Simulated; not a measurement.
Db+, configuration [Rn] 5f14 6d4 (not the ground configuration).

Calculated with a radial shooting solver on a logarithmic mesh with Libxc functionals: scalar-relativistic Kohn-Sham, r2SCAN, spin-polarised, spherical densities, finite nucleus; open shells are filled with parallel spins first (spin-orbit coupling, left out, can overturn this in heavy ions); meta-GGA in the generalised Kohn-Sham scheme; Fermi nuclear charge, rms radius 5.96 fm (estimated from 0.836 A^(1/3) + 0.57 fm).

Energy parts (eV):
part                       energy
total                 -1073564.23
kinetic                1351344.90
electron-nucleus      -2798484.32
Hartree                 389990.32
exchange-correlation    -16415.12

Orbitals (lengths in bohr, moments of r in powers of bohr; <r^-3> diverges for s and p1/2):
orbital	occ.	eigenvalue (eV)	<1/r>	<r^-3>
1s up	1	-161800.7	159.7	-
1s down	1	-161800.7	159.7	-
2s up	1	-31979.09	37.75	-
2s down	1	-31978.98	37.75	-
2p up	3	-25061.21	28.73	85420
2p down	3	-25061.12	28.73	85420
3s up	1	-8427.558	13.68	-
3s down	1	-8427.567	13.68	-
3p up	3	-6556.931	11.21	21900
3p down	3	-6556.938	11.21	21900
3d up	5	-5256.773	10.19	2101
3d down	5	-5256.732	10.19	2101
4s up	1	-2324.303	5.989	-
4s down	1	-2324.255	5.989	-
4p up	3	-1715.688	5.047	6172
4p down	3	-1715.657	5.047	6171
4d up	5	-1217.770	4.535	553.7
4d down	5	-1217.721	4.535	553.7
4f up	7	-731.6419	4.185	128.7
4f down	7	-731.5954	4.185	128.7
5s up	1	-562.2891	2.786	-
5s down	1	-562.1231	2.786	-
5p up	3	-365.4912	2.337	1639
5p down	3	-365.3763	2.337	1638
5d up	5	-190.1964	1.980	126.6
5d down	5	-190.1269	1.980	126.6
5f up	7	-29.5814	1.460	17.94
5f down	7	-29.1835	1.472	18.20
6s up	1	-91.1245	1.198	-
6s down	1	-90.4323	1.209	-
6p up	3	-44.4750	0.9061	255.4
6p down	3	-42.5369	0.9262	270.0
6d up	4	-9.8382	0.5428	8.005

The highest occupied level is 6d up at -9.838 eV. The spin density at the nucleus is -120.1 e/bohr^3 (1s 0.3, 2s -6.9, 3s 3.6, 4s 6.1, 5s 1.7, 6s -124.8). Summed over all electrons, <r^2> = 67.34 bohr^2, which gives a Langevin (diamagnetic) susceptibility term of -53.3 x 10^-6 cm^3/mol.

The calculation behind this took 0.3 s of wall time on one thread (processor not recorded).
